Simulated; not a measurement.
Co2(CO)6(mu-MeCCtBu) (C13H12Co2O6). The state is a singlet with charge 0. Geometry r2SCAN-D4/def2-SVP.

```xyz
33

Co    0.0082    1.8620   -0.1883
C     0.9263    2.4647    1.2205
O     1.5029    2.8466    2.1384
C    -1.1681    3.1329   -0.6675
O    -1.9218    3.9225   -1.0238
C     1.2081    2.0591   -1.4528
O     1.9986    2.2181   -2.2745
Co   -1.3470    0.4017    1.2151
C    -0.4180    0.2445    2.7450
O     0.1556    0.0945    3.7292
C    -2.3713   -1.0233    1.2693
O    -3.0520   -1.9506    1.2795
C    -2.5681    1.6724    1.5040
O    -3.3429    2.4993    1.6951
C    -1.0512    0.3078   -0.7259
C    -1.9203    0.0004   -1.8860
C     0.0556   -0.1013   -0.0667
C     1.1305   -1.1562   -0.1156
C     0.5501   -2.4686    0.4428
C     2.3537   -0.7417    0.7092
C     1.5367   -1.3757   -1.5846
H    -1.3419    0.0697   -2.8231
H    -2.3181   -1.0265   -1.8129
H    -2.7725    0.6922   -1.9605
H     1.2926   -3.2770    0.3447
H     0.2913   -2.3660    1.5076
H    -0.3576   -2.7700   -0.1042
H     2.8143    0.1703    0.2982
H     3.1109   -1.5421    0.7011
H     2.0798   -0.5428    1.7567
H     0.6757   -1.7006   -2.1900
H     2.3111   -2.1572   -1.6477
H     1.9490   -0.4590   -2.0318
```

The 6-31G sets use Cartesian d functions. B3LYP takes the VWN-RPA correlation. Single mean-field runs in def2-TZVP are fitted with def2-universal-jkfit. The restricted singlet is unstable towards broken spin symmetry in Hartree–Fock (as tested in another run); at HF/STO-3G, PBE-D4/def2-TZVP, r2SCAN-D4/def2-TZVP, B3LYP-D4/6-31G and others this wasn't settled.

Problem. Estimate the orbital energies around the gap (eV) with HF/STO-3G, PBE-D4/def2-TZVP, r2SCAN-D4/def2-TZVP, B3LYP-D4/6-31G, PBE0-D4/def2-TZVP.

Solution. 
```csv
orbital,HF/STO-3G,PBE-D4/def2-TZVP,r2SCAN-D4/def2-TZVP,B3LYP-D4/6-31G,PBE0-D4/def2-TZVP
HOMO−5,-9.07,-6.81,-7.02,-7.78,-8.21
HOMO−4,-8.56,-6.62,-6.81,-7.41,-7.77
HOMO−3,-8.37,-6.52,-6.69,-7.26,-7.62
HOMO−2,-5.98,-6.38,-6.58,-7.22,-7.56
HOMO−1,-3.53,-6.14,-6.27,-6.75,-6.98
HOMO,-2.48,-5.76,-5.89,-6.47,-6.74
LUMO,5.02,-3.42,-3.36,-2.49,-2.26
LUMO+1,5.52,-2.04,-1.92,-1.41,-1.02
LUMO+2,5.80,-1.97,-1.85,-1.31,-0.96
LUMO+3,6.09,-1.77,-1.65,-1.14,-0.75
LUMO+4,6.29,-1.64,-1.49,-0.99,-0.57
LUMO+5,6.66,-1.64,-1.48,-0.98,-0.56
```

Run times: 5 timed runs behind this (inputs of 33 atoms) took 11 to 17 s of wall time each (median 13 s), on one NVIDIA H100 GPU, with 2 threads of AMD EPYC 7R13. Of these: PBE-D4/def2-TZVP single point, 11 s; B3LYP-D4/6-31G single point, 13 s; PBE0-D4/def2-TZVP single point, 17 s; r2SCAN-D4/def2-TZVP single point, 17 s. Launch command: `dft run in.yaml --threads 2 --pin off --events-out ev --progress --plain --max-ram 32768MiB --backend cuda --devices 0, --max-vram 18GiB`. The times give a sense of scale, and aren't a controlled comparison. The hosts and some GPUs were shared, so the times are rough. The program was a development build.
